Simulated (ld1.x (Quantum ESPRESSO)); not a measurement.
## Pseudopotential generation for Ca (Z = 20): PAW, PBE, scalar-relativistic.

ld1.x (Quantum ESPRESSO) 7.5 was run on this input:

```
&input
   title='Ca', zed=20., rel=1, dft='PBE', iswitch=3,
   config='[Ar] 3d0 4s2 4p0',
   nld=3, rlderiv=3.90, eminld=-2.0, emaxld=5.0, deld=0.02
 /
 &inputp
   pseudotype=3, lpaw=.true., tm=.true., lloc=-1, rcloc=2.35,
   nlcc=.true., rcore=1.85,
   which_augfun='BESSEL', rmatch_augfun=1.90,
   file_pseudopw='Ca.UPF', file_wfcaegen='ae.wfc', file_wfcncgen='nc.wfc', file_beta='beta', file_chi='chi', file_wfcusgen='us.wfc'
 /
6
4S  1  0   2.00   0.00  2.50  3.45  0.0
4S  1  0   0.00   0.90  2.50  3.45  0.0
4P  2  1   0.00   0.00  2.70  3.60  0.0
4P  2  1   0.00   1.40  2.70  3.60  0.0
3D  3  2   0.00   0.00  1.80  2.25  0.0
3D  3  2   0.00   4.85  1.80  2.25  0.0
 &test
   configts(1)='3d0 4s2 4p0'
 /
```

Command:

```bash
ld1.x < Ca.in > Ca.out
```

Output (shortened: banner, matrices, multipoles, cross overlaps and the repeated all-electron block are left out):

```
[... start of the log left out ...]
     s(3P/3P) =  1.000000  <r> =   1.2711  <r2> =    1.9075  r(max) =   1.0427
     s(3D/3D) =  1.000000  <r> =   2.3741  <r2> =    7.9611  r(max) =   1.2735
     s(4S/4S) =  1.000000  <r> =   4.0202  <r2> =   18.5504  r(max) =   3.4187
     s(4P/4P) =  1.000000  <r> =   5.4077  <r2> =   34.0718  r(max) =   4.3897

     ------------------------ End of All-electron run ------------------------

     --------------------- Generating PAW atomic setup --------------------

      Generating local potential from pseudized AE potential:
      Matching radius rcloc =   2.3500

      Local pseudo, rcloc= 2.350 Estimated cut-off energy=     4.48 Ry

      Computing core charge for nlcc:

       r > 1.85 : true rho core
       r < 1.85 : rho core = a sin(br)/r    a=   2.55  b=   1.43

      Integrated core pseudo-charge :   4.43
      Wfc-us  4S rcutus= 3.419  Estimated cut-off energy=    10.56 Ry
      Wfc-us  4S rcutus= 3.419  Estimated cut-off energy=     6.57 Ry
      Wfc-us  4P rcutus= 3.594  Estimated cut-off energy=     5.57 Ry
      Wfc-us  4P rcutus= 3.594  Estimated cut-off energy=     9.46 Ry
      Wfc-us  3D rcutus= 2.235  Estimated cut-off energy=    22.76 Ry
      Wfc-us  3D rcutus= 2.235  Estimated cut-off energy=    24.98 Ry

     Required augmentation: BESSEL   radius:    1.900000
     Suggested rho cutoff for augmentation:  26.83 Ry

 %%%%%%%%%%%%%%%%%%%%%%%%%%%%%%%%%%%%%%%%%%%%%%%%%%%%%%%%%%%%%%%%%%%%%%%%%%%%%%
     Error in routine new_paw_hamiltonian (1):
     negative rho
 %%%%%%%%%%%%%%%%%%%%%%%%%%%%%%%%%%%%%%%%%%%%%%%%%%%%%%%%%%%%%%%%%%%%%%%%%%%%%%

     stopping ...
```

The run stopped because the spherical valence density built from the smooth waves and the augmentation charge turned negative at some radius.

The run took about 0.11 s on one core of a shared server CPU.
